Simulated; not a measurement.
Fr I, 87 electrons, occupied as [Rn] 7s1. Method: scalar-relativistic Kohn-Sham, r2SCAN, spin-polarised, spherical densities, finite nucleus; open shells are filled with parallel spins first (spin-orbit coupling, left out, can overturn this in heavy ions); meta-GGA in the generalised Kohn-Sham scheme; Fermi nuclear charge, rms radius 5.6951 fm; hard spherical wall at 15 bohr; computed with a radial shooting solver on a logarithmic mesh with Libxc functionals.

Radial electron density D(r) = 4 pi r^2 rho(r):

| r (bohr) | D(r) (e/bohr) | spin D(r) |
|---|---|---|
| 0.001516 | 28.78 | 0.000333 |
| 0.002087 | 42.68 | 0.000481 |
| 0.002897 | 61.41 | 0.000663 |
| 0.00399 | 83.03 | 0.000834 |
| 0.005495 | 104.6 | 0.000922 |
| 0.007628 | 120.2 | 0.000807 |
| 0.0105 | 123.0 | 0.000414 |
| 0.01447 | 114.5 | -0.000117 |
| 0.02008 | 109.5 | -0.000253 |
| 0.02765 | 127.9 | 0.000560 |
| 0.03839 | 161.0 | 0.00160 |
| 0.05287 | 163.2 | 0.000817 |
| 0.07281 | 135.4 | -0.000425 |
| 0.1011 | 144.6 | 0.00198 |
| 0.1392 | 156.5 | 0.00192 |
| 0.1917 | 106.8 | 0.000222 |
| 0.2661 | 101.4 | 0.00535 |
| 0.3664 | 104.0 | -0.000938 |
| 0.5046 | 53.28 | 0.0101 |
| 0.7005 | 33.23 | 0.00415 |
| 0.9647 | 23.31 | 0.00271 |
| 1.329 | 10.91 | 0.0417 |
| 1.844 | 6.247 | -0.00671 |
| 2.54 | 3.090 | 0.0140 |
| 3.498 | 0.9257 | 0.166 |
| 4.855 | 0.3141 | 0.240 |
| 6.686 | 0.1438 | 0.142 |
| 9.208 | 0.03198 | 0.0320 |
| 12.78 | 0.001517 | 0.00152 |

D(r) has 4 maxima, at r = 0.00954, 0.0458, 0.127, 0.320 bohr, and minima at 0.0188, 0.0814, 0.229 bohr, inside which lie 1.86, 10.96, 30.13 electrons.

The calculation behind this took 0.28 s of wall time on one thread (processor not recorded).
